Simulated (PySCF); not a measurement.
Ranking problems on computed properties.

Species are written as SMILES; each is one conformer at its optimised geometry, gas phase, non-relativistic unless stated. Electronic properties by PySCF.

Dipoles, sizes and rotational constants follow the conformer. The torsions of the flexible species, by atom-mapped SMILES:
- `[CH2:1]=[CH:2][Si:3]1([S:4][SiH3:5])[CH2:6][CH2:7]1`: C1–C2–Si3–S4 0°, C2–Si3–S4–Si5 169°
- `[CH3:1][CH2:2][C@H:3]([O:4][CH3:5])[C:6](=[O:7])[Cl:8]`: C1–C2–C3–O4 64°, C2–C3–O4–C5 167°, C2–C3–C6–O7 113°
- `[CH3:1][S:2]/[CH:3]=[CH:4]/[S:5](=[O:6])(=[O:7])[O-:8]`: C1–S2–C3–C4 -179°, C3–C4–S5–O6 -118°

**Question.** Rank by static isotropic polarisability, highest first (wB97X-D/def2-SVPD at GFN2-xTB geometries).
A. `O1C(=C)O[SiH2]C=CC1`
B. `C=C[Si]1(S[SiH3])CC1`
C. `O([C@@H](CC)C(Cl)=O)C`
D. `CC1=CC=CC=C1`

**Answer.** B (121.2 au), A (88.3 au), C (81.5 au), D (78.9 au).

**Question.** Rank by HOMO energy, highest first (wB97X-D/def2-SVPD at GFN2-xTB geometries).
A. `O1C(=C)O[SiH2]C=CC1`
B. `C=C[Si]1(S[SiH3])CC1`
C. `O([C@@H](CC)C(Cl)=O)C`
D. `CC1=CC=CC=C1`

**Answer.** B (-8.13 eV), A (-8.58 eV), D (-8.74 eV), C (-9.87 eV).

**Question.** By how much do the two ends of that ranking differ?

**Answer.** By 1.74 eV, between `C=C[Si]1(S[SiH3])CC1` and `CC[C@H](OC)C(=O)Cl`.

**Question.** Rank by HOMO–LUMO gap, highest first (wB97X-D/def2-SVPD at GFN2-xTB geometries).
A. `CC[C@H](OC)C(=O)Cl`
B. `C=C[Si]1(CC1)S[SiH3]`
C. `c1cccc(C)c1`
D. `[SiH2]1C=CCOC(=C)O1`

**Answer.** A (10.42 eV), C (10.30 eV), D (9.72 eV), B (9.22 eV).

**Question.** By how much do the two ends of that ranking differ?

**Answer.** By 1.20 eV, between `CC[C@H](OC)C(=O)Cl` and `C=C[Si]1(S[SiH3])CC1`.

**Question.** Rank by smallest rotational constant, lowest first (GFN2-xTB).
A. `CS/C=C/S(=O)(=O)[O-]`
B. `C=C1OCC=C[SiH2]O1`
C. `CC[C@@H](C(Cl)=O)OC`
D. `C=C[Si]1(S[SiH3])CC1`
E. `CC1=CC=CC=C1`

**Answer.** A (0.633 GHz), D (0.754 GHz), C (1.025 GHz), B (1.222 GHz), E (1.777 GHz).

**Question.** Give the two extremes of that set in cm⁻¹.

**Answer.** `CS/C=C/S(=O)(=O)[O-]`: 0.0211 cm⁻¹; `Cc1ccccc1`: 0.0593 cm⁻¹.

**Question.** Rank by electronic spatial extent ⟨r²⟩ about the centre of nuclear charge, highest first (wB97X-D/def2-SVPD at GFN2-xTB geometries).
A. `C=C1OCC=C[SiH2]O1`
B. `Cc1ccccc1`
C. `C=C[Si]1(S[SiH3])CC1`
D. `CC[C@H](OC)C(=O)Cl`

**Answer.** C (1571 bohr²), D (1235 bohr²), A (1023 bohr²), B (709 bohr²).

**Question.** Rank by lowest triplet excitation (Tamm–Dancoff), highest first (TDA wB97X-D/def2-SVPD at GFN2-xTB geometries).
A. `Cc1ccccc1`
B. `C=C[Si]1(S[SiH3])CC1`
C. `C=C1OCC=C[SiH2]O1`
D. `C([C@@H](C(Cl)=O)OC)C`

**Answer.** D (4.54 eV), C (4.35 eV), A (4.25 eV), B (4.14 eV).

Run times: 5 timed runs behind this (TDDFT wB97X-D/def2-SVPD; inputs of 13 to 17 atoms) took 40 s to 2.5 min of wall time each (median 99 s), on one thread of Arm Neoverse N1 or Intel Xeon at 2.5 GHz (where recorded). Some hosts were shared with other jobs.
